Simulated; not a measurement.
Two isomers of C2H6AlBClN: A = `CB(Cl)[C](=N)[AlH2]`, B = `[BH2][Al]([NH2])[C](=C)Cl`.

Isolated molecules relaxed with PBE0-D4/def2-TZVP; ΔE leaves out vibrations. CCSD(T)/CBS adds triple-zeta CCSD(T) − MP2 to the extrapolated MP2 energy (def2 sets, frozen cores). DFT in def2-TZVPP. Each species was taken in one conformer, which may not be the lowest. Close contacts that the SMILES don't draw, and that count in the energies: Al···Cl 2.61 Å in `CB(Cl)[C](=N)[AlH2]`.

Task: Which is lower in electronic energy at CCSD(T)/CBS, and by how much? (An estimate is asked.)

Result: the program gave: A, by 68.4 kJ/mol.

Task: Give E(B) − E(A) in kJ/mol with CCSD/def2-TZVPP, PBE0-D4, ωB97M-V, B2PLYP, PBE-D4, r2SCAN-D4, MP2/def2-TZVPP. (Best estimate.)

Result: The calculation gave: CCSD/def2-TZVPP 70.0, PBE0-D4 82.3, ωB97M-V 82.0, B2PLYP 71.0, PBE-D4 86.0, r2SCAN-D4 81.3, MP2/def2-TZVPP 75.7. None reverses the order clearly.

Largest T1 diagnostic: 0.012.

From PBE to PBE0 (25 % exact exchange), in def2-TZVPP and without D4, E(B) − E(A) moves by −3.2 kJ/mol. The D4 term adds +4.2 kJ/mol with B3LYP and +2.0 kJ/mol with PBE0; it sums over pairs of atoms, weighted by their polarisabilities, and B3LYP, whose exchange is more repulsive, gets the larger term.

B3LYP here is the variant with VWN-RPA as its local correlation; programs differ in this.

Wall-clock times of runs on species here (12 atoms): PBE-D4/def2-TZVPP single point (2 runs), 3 to 3.2 s each; r2SCAN-D4/def2-TZVPP single point (2 runs), 6 to 6.5 s each; PBE0-D4/def2-TZVP relaxation (2 runs), 91 s to 4.1 min each; CCSD(T)/def2-TZVPP single point (2 runs), 3.8 to 4.8 min each. They ran on 4 threads of Arm Neoverse V2. The hosts were shared with other jobs. The program was a development build.
